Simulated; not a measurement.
Isomer energy: PBE against PBE0 for 12 period-3 main-group species (kcal/mol; each level at its own relaxed geometries; where no basis is named, def2-TZVP; DFT functionals carry a dispersion term only where D3 is named).

```csv
species,quantity,PBE
"F3HSi3, singlet",F[Si]1=[Si](F)[SiH]1F (Cs) above F[Si]1=[SiH][Si]1(F)F (Cs),5.8
"FH5O2Si2 (SMILES O[Si](O)(F)[SiH3]), singlet","bonds 1 F–Si, 3 H–O, 2 H–Si, 2 O–Si, 1 Si–Si (C1) above O[Si](O)(F)[SiH3] (C1)",54.4
"C2H8Al2, singlet",C[CH]([AlH2])[AlH2] (C1) above [CH3][AlH][CH2][AlH2] (C1),18.6
"CH2F2Si, singlet",FC[Si]F (Cs) above C=[Si](F)F (C2v),41.1
"H3NSi3, singlet",[SiH2]=[Si]1N=[SiH]1 (C1) above N[Si]1=[Si]=[SiH]1 (Cs),35.7
"CH6F2Si2 (SMILES FC[SiH2][SiH2]F), singlet",F.FC[SiH2][SiH] (C1) above FC[SiH2][SiH2]F (C1),73.1
"H6OSi3, singlet","bonds 6 H–Si, 2 O–Si, 1 Si–Si (Cs) above [SiH3][Si@H]1O[SiH2]1 (C1)",3.2
"Cl2H6Si3, singlet",Cl[SiH2][SiH2][SiH2]Cl (Cs) above [SiH3][SiH2][SiH](Cl)Cl (C1),2.8
"H4OSi3, singlet","O=[Si]1[SiH2][SiH2]1 (C2) above bonds 4 H–Si, 2 O–Si, 2 Si–Si (C1)",20.3
"F2H4Si3, singlet",F[SiH](F)[SiH2][SiH] (C1) above F[Si]1(F)[SiH2][SiH2]1 (C2v),14.8
"ClH3O2Si2, singlet","O/[SiH]=[Si](/O)Cl (C1) above bonds 1 Cl–Si, 1 H–O, 2 H–Si, 3 O–Si (C1)",29.3
"CH9NSi2 (SMILES C[SiH2][SiH2]N), singlet",NC[SiH2][SiH3] (C1) above C[SiH2][SiH2]N (C1),29.1
```

**Question.** In which direction, and by how much, should these PBE values differ from PBE0?

**Answer.** Over these rows PBE lies above PBE0 in 2 and below it in 9. Mean signed difference -2.18 kcal/mol (median -1.12), mean absolute 2.34 kcal/mol. Range: -6.6 (ClH3O2Si2, singlet) to +0.6 (H6OSi3, singlet); nearest: C2H8Al2, singlet.

```csv
species,quantity,PBE,PBE0,PBE − PBE0
"ClH3O2Si2, singlet","O/[SiH]=[Si](/O)Cl (C1) above bonds 1 Cl–Si, 1 H–O, 2 H–Si, 3 O–Si (C1)",29.3,35.9,-6.6
"FH5O2Si2 (SMILES O[Si](O)(F)[SiH3]), singlet","bonds 1 F–Si, 3 H–O, 2 H–Si, 2 O–Si, 1 Si–Si (C1) above O[Si](O)(F)[SiH3] (C1)",54.4,59.3,-4.9
"H3NSi3, singlet",[SiH2]=[Si]1N=[SiH]1 (C1) above N[Si]1=[Si]=[SiH]1 (Cs),35.7,40.6,-4.9
"CH6F2Si2 (SMILES FC[SiH2][SiH2]F), singlet",F.FC[SiH2][SiH] (C1) above FC[SiH2][SiH2]F (C1),73.1,76.7,-3.6
"H4OSi3, singlet","O=[Si]1[SiH2][SiH2]1 (C2) above bonds 4 H–Si, 2 O–Si, 2 Si–Si (C1)",20.3,23.6,-3.3
"CH2F2Si, singlet",FC[Si]F (Cs) above C=[Si](F)F (C2v),41.1,42.4,-1.3
"F3HSi3, singlet",F[Si]1=[Si](F)[SiH]1F (Cs) above F[Si]1=[SiH][Si]1(F)F (Cs),5.8,6.7,-0.9
"CH9NSi2 (SMILES C[SiH2][SiH2]N), singlet",NC[SiH2][SiH3] (C1) above C[SiH2][SiH2]N (C1),29.1,30.0,-0.9
"F2H4Si3, singlet",F[SiH](F)[SiH2][SiH] (C1) above F[Si]1(F)[SiH2][SiH2]1 (C2v),14.8,15.3,-0.5
"C2H8Al2, singlet",C[CH]([AlH2])[AlH2] (C1) above [CH3][AlH][CH2][AlH2] (C1),18.6,18.6,0.0
"Cl2H6Si3, singlet",Cl[SiH2][SiH2][SiH2]Cl (Cs) above [SiH3][SiH2][SiH](Cl)Cl (C1),2.8,2.5,+0.3
"H6OSi3, singlet","bonds 6 H–Si, 2 O–Si, 1 Si–Si (Cs) above [SiH3][Si@H]1O[SiH2]1 (C1)",3.2,2.5,+0.6
```

Energies are electronic, between relaxed structures, without zero-point terms. PBE0 is itself an approximate functional, so these are differences between two approximations. How the rows were picked: each rests on the lowest structure that PBE0 found for a species, and only if it has the bonds drawn (isomer and cluster sets apart). 235 such values of this class stand on points that pass the checks (modes over 15 cm⁻¹, clear bonding, no singlet with degenerate open orbitals and, where defined, T1 under 0.022 for singlets or 0.03 for open shells and <S²> within 0.1 of the pure value); species with a large T1 in CCSD(T) are not taken. For 174 of them PBE reaches like points (same bonds, angles within 12°, torsions within 30°, angle sums at three-coordinate atoms within 8°) that pass too; the other 61 are left out, so the spread may be understated. These 12, one a species, are a random draw from those not tabulated elsewhere. Differences are taken before rounding.

C2H8Al2, singlet: The multiplicity was held at 1; other spin states were not compared, and one may lie lower.
